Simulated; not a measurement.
Consider the formal exchange of groups at the Si–C bond: `BC([SiH3])Cl` + `CC#CO` → `OC#CC[SiH3]` + `BCCl`.

Gas-phase electronic energies from the program, PBE0-D4/def2-TZVP geometries. CCSD(T)/CBS adds triple-zeta CCSD(T) − MP2 to the extrapolated MP2 energy (def2 sets, frozen cores). Functionals use def2-TZVPP. One conformer a species, not always the lowest.

(1) Is it downhill or uphill in electronic energy at CCSD(T)/CBS, and by how much? (Best estimate.)

(2) What do these levels give: LDA (SPW92), revPBE-D4, r2SCANh-D4, PBE, r2SCAN, MP2/CBS(def2)? (An estimate is asked.)

Largest T1 diagnostic among the species: 0.012.

Answers

(1) The calculation gave: Uphill: ΔE = +13.2 kJ/mol.

(2) The program gave: LDA (SPW92) 17.6, revPBE-D4 15.4, r2SCANh-D4 13.2, PBE 13.5, r2SCAN 13.6, MP2/CBS(def2) 13.7 kJ/mol.

Leaving LDA and LC-ωPBE aside and taking each functional with its dispersion term where it has one, the values, not all of them listed here, spread over 5.3 kJ/mol, from CAM-B3LYP-D4 to PBE-D4. LDA lies +4.1 kJ/mol from PBE without D4. The D4 term adds +3.4 kJ/mol with B3LYP and +1.6 kJ/mol with PBE0; it sums over pairs of atoms, weighted by their polarisabilities, and B3LYP, whose exchange is more repulsive, gets the larger term. From BLYP to BHLYP (50 % exact exchange), in def2-TZVPP and without D4, ΔE moves by −3.1 kJ/mol.

B3LYP here is the variant with VWN-RPA as its local correlation; programs differ in this.

Wall-clock times of runs on species here (7 to 11 atoms): revPBE-D4/def2-TZVPP single point (4 runs), 1.1 to 4.8 s each; PBE0-D4/def2-TZVP vibrational analysis (4 runs), 53 s to 4.4 min each. They ran on 2 to 4 threads of various Arm Neoverse and Intel Xeon processors (where recorded). Some hosts were shared, so the times are rough. The program was a development build.
